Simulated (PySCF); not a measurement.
Isomers of C6H14O2, mass 118.099 u with the commonest isotopes. Method used: PBE0-D3(BJ)/def2-SVP geometry optimisation, gas phase (PySCF). One conformer each, none proved a minimum here; rigid rotors.

**Question.** Order these by rotational constant B, largest first.
A. `[OH:1][CH2:2][CH2:3][CH2:4][CH2:5][CH2:6][CH2:7][OH:8]` with H–O1–C2–C3 61°, O1–C2–C3–C4 179°, C2–C3–C4–C5 179°, C3–C4–C5–C6 -179°, C4–C5–C6–C7 180° (1,6-hexanediol)
B. `[CH3:1][C@H:2]([OH:3])[CH2:4][C:5]([CH3:6])([CH3:7])[OH:8]` with C1–C2–O3–H -162°, C1–C2–C4–C5 -174°, C2–C4–C5–C6 -175°, C4–C5–O8–H 174° (hexylene glycol)
C. `[CH3:1][CH2:2][CH2:3][CH2:4][O:5][CH2:6][CH2:7][OH:8]` with C1–C2–C3–C4 179°, C2–C3–C4–O5 175°, C3–C4–O5–C6 73°, C4–O5–C6–C7 168°, O5–C6–C7–O8 -57°
D. `[CH3:1][O:2][CH:3]([O:4][CH3:5])[CH:6]([CH3:7])[CH3:8]` with C1–O2–C3–O4 -63°, O2–C3–O4–C5 157°, O2–C3–C6–C7 62° (isobutylaldehyde dimethyl acetal)
E. `[CH3:1][C@H:2]([CH2:3][OH:4])[CH2:5][CH2:6][CH2:7][OH:8]` with C1–C2–C3–O4 -61°, C2–C3–O4–H -68°, C1–C2–C5–C6 -62°, C2–C5–C6–C7 -65°, C5–C6–C7–O8 66° (2-methylpentane-1,5-diol)

**Answer.** D (1708 MHz), B (1270 MHz), E (1029 MHz), C (639.6 MHz), A (480.6 MHz).

**Question.** Order these by rotational constant C, largest first.
A. `[CH3:1][CH2:2][CH2:3][CH2:4][O:5][CH2:6][CH2:7][OH:8]` with C1–C2–C3–C4 179°, C2–C3–C4–O5 175°, C3–C4–O5–C6 73°, C4–O5–C6–C7 168°, O5–C6–C7–O8 -57° (2-butoxyethanol)
B. `[CH3:1][C@H:2]([OH:3])[CH2:4][C:5]([CH3:6])([CH3:7])[OH:8]` with C1–C2–O3–H -162°, C1–C2–C4–C5 -174°, C2–C4–C5–C6 -175°, C4–C5–O8–H 174°
C. `[CH3:1][O:2][CH:3]([O:4][CH3:5])[CH:6]([CH3:7])[CH3:8]` with C1–O2–C3–O4 -63°, O2–C3–O4–C5 157°, O2–C3–C6–C7 62°
D. `[CH3:1][C@H:2]([CH2:3][OH:4])[CH2:5][CH2:6][CH2:7][OH:8]` with C1–C2–C3–O4 -61°, C2–C3–O4–H -68°, C1–C2–C5–C6 -62°, C2–C5–C6–C7 -65°, C5–C6–C7–O8 66° (2-methylpentane-1,5-diol)
E. `[OH:1][CH2:2][CH2:3][CH2:4][CH2:5][CH2:6][CH2:7][OH:8]` with H–O1–C2–C3 61°, O1–C2–C3–C4 179°, C2–C3–C4–C5 179°, C3–C4–C5–C6 -179°, C4–C5–C6–C7 180°

**Answer.** C (1234 MHz), B (1174 MHz), D (961.2 MHz), A (612.7 MHz), E (471.3 MHz).

**Question.** Order these by dipole moment, smallest first.
A. `[CH3:1][C@H:2]([OH:3])[CH2:4][C:5]([CH3:6])([CH3:7])[OH:8]` with C1–C2–O3–H -162°, C1–C2–C4–C5 -174°, C2–C4–C5–C6 -175°, C4–C5–O8–H 174°
B. `[OH:1][CH2:2][CH2:3][CH2:4][CH2:5][CH2:6][CH2:7][OH:8]` with H–O1–C2–C3 61°, O1–C2–C3–C4 179°, C2–C3–C4–C5 179°, C3–C4–C5–C6 -179°, C4–C5–C6–C7 180° (1,6-hexanediol)
C. `[CH3:1][CH2:2][CH2:3][CH2:4][O:5][CH2:6][CH2:7][OH:8]` with C1–C2–C3–C4 179°, C2–C3–C4–O5 175°, C3–C4–O5–C6 73°, C4–O5–C6–C7 168°, O5–C6–C7–O8 -57°
D. `[CH3:1][CH2:2][CH2:3][CH:4]([O:5][CH3:6])[O:7][CH3:8]` with C1–C2–C3–C4 179°, C2–C3–C4–O5 61°, C3–C4–O5–C6 176°, C3–C4–O7–C8 -82°

**Answer.** D (1.75 D), B (2.26 D), C (2.60 D), A (3.54 D).

```tsv
SMILES	point group	Ia (u·Å²)	Ib (u·Å²)	Ic (u·Å²)	κ	μa (D)	μb (D)	μc (D)
CCCCOCCO	C1	65.83	790.11	824.77	-0.99	2.52	0.60	0.28
OCCCCCCO	C2	42.09	1051.46	1072.34	-1.00	0.01	0.00	2.26
C[C@H](O)CC(C)(C)O	C1	153.53	398.09	430.62	-0.91	3.20	1.23	0.90
C[C@H](CO)CCCO	C1	140.19	490.98	525.76	-0.95	1.61	1.23	0.93
CCCC(OC)OC	C1	191.06	390.17	520.84	-0.61	0.85	1.12	1.05
COC(OC)C(C)C	C1	228.95	295.94	409.51	-0.03	0.80	0.66	1.47
```

Timing: 6 timed runs behind this (PBE0-D3(BJ)/def2-SVP geometry optimisation; inputs of 22 atoms) needed 80 s to 4.7 min of wall time each (median 2.4 min), on one thread of Arm Neoverse N1 (where recorded). Some hosts were shared with other jobs, which can slow a run.
